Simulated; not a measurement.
Consider the ligand exchange at a B–C bond: `CC(F)[BH][AlH2]` + HCl → `[AlH2][BH]Cl` + `CCF`.

Isolated molecules relaxed with PBE0-D4/def2-TZVP; ΔE leaves out vibrations. CBS: MP2 limit from def2 TZ/QZ plus the TZ coupled-cluster correction, frozen cores. This one scheme is used for every species. DFT in def2-TZVPP. B3LYP here is the variant with VWN-RPA as its local correlation; programs differ in this. HSE06 is defined as in plane-wave codes. Each species was taken in one conformer, which may not be the lowest. Close contacts that the SMILES don't draw, and that count in the energies: Al···F 2.07 Å in `CC(F)[BH][AlH2]`.

| level | ΔE (kJ/mol) | difference from CCSD(T)/CBS |
| --- | --- | --- |
| LDA (SPW92) | -60.1 | 13.8 |
| PBE-D4 | -72.8 | 1.1 |
| BLYP-D4 | -73.1 | 0.8 |
| r2SCAN-D4 | -68.2 | 5.7 |
| B97M-V | -69.2 | 4.7 |
| PBE0-D4 | -76.8 | -2.9 |
| B3LYP-D4 | -76.1 | -2.2 |
| r2SCANh-D4 | -70.4 | 3.5 |
| r2SCAN0-D4 | -73.7 | 0.2 |
| HSE06-D4 | -77.5 | -3.6 |
| CAM-B3LYP-D4 | -73.0 | 0.9 |
| ωB97X-V | -73.1 | 0.8 |
| ωB97M-V | -68.5 | 5.4 |
| B2PLYP | -80.9 | -7.0 |
| PBE-QIDH | -80.4 | -6.5 |
| PBE | -77.7 | -3.8 |
| revPBE | -85.7 | -11.8 |
| BLYP | -83.2 | -9.3 |
| r2SCAN | -69.6 | 4.3 |
| PBE0 | -81.0 | -7.1 |
| B3LYP | -83.6 | -9.7 |
| r2SCANh | -71.9 | 2.0 |
| r2SCAN0 | -75.3 | -1.4 |
| HSE06 | -81.5 | -7.6 |
| BHLYP | -85.2 | -11.3 |
| CAM-B3LYP | -77.3 | -3.4 |
| RPA@PBE/def2-TZVPP | -77.0 | -3.1 |
| MP2/def2-SVP | -77.1 | -3.2 |
| CCSD/def2-SVP | -77.8 | -3.9 |
| CCSD(T)/def2-SVP | -75.8 | -1.9 |
| HF/def2-TZVPP | -97.6 | -23.7 |
| MP2/def2-TZVPP | -78.7 | -4.8 |
| SCS-MP2/def2-TZVPP | -81.6 | -7.7 |
| CCSD/def2-TZVPP | -77.9 | -4.0 |
| CCSD(T)/def2-TZVPP | -75.0 | -1.1 |
| HF/def2-QZVPP | -97.0 | -23.1 |
| SCS-MP2/def2-QZVPP | -80.8 | -6.9 |
| HF/CBS(def2) | -96.9 | -23.0 |
| MP2/CBS(def2) | -77.5 | -3.6 |
| CCSD/CBS(def2) | -76.7 | -2.8 |
| CCSD(T)/CBS | -73.9 | 0 |

Largest T1 diagnostic among the species: 0.013.

The D4 term adds +7.6 kJ/mol with B3LYP and +4.3 kJ/mol with PBE0; it sums over pairs of atoms, weighted by their polarisabilities, and B3LYP, whose exchange is more repulsive, gets the larger term. From PBE to PBE0 (25 % exact exchange), in def2-TZVPP and without D4, ΔE moves by −3.4 kJ/mol.

CCSD(T)/CBS has its own doubt, a few kJ/mol and more with outer-core shells, so smaller differences from it don't rank the levels.

Wall-clock times of runs on species here (2 to 12 atoms): CCSD(T)/def2-SVP single point (4 runs), 0.1 to 5.5 s each on 2 to 4 threads; HSE06-D4/def2-TZVPP single point, 1.7 s on 2 threads; B3LYP-D4/def2-TZVPP single point (4 runs), 0.25 to 6 s each on 2 to 4 threads; r2SCAN0-D4/def2-TZVPP single point (4 runs), 0.55 to 5.5 s each on 2 to 4 threads; MP2/def2-QZVPP single point (3 runs), 8.5 to 30 s each on 2 to 4 threads; PBE0-D4/def2-TZVP vibrational analysis (4 runs), 1.5 s to 3.3 min each on 2 to 4 threads. They ran on AMD EPYC 7R13 or Arm Neoverse V1 (where recorded). Some hosts were shared, and the program was a development build.
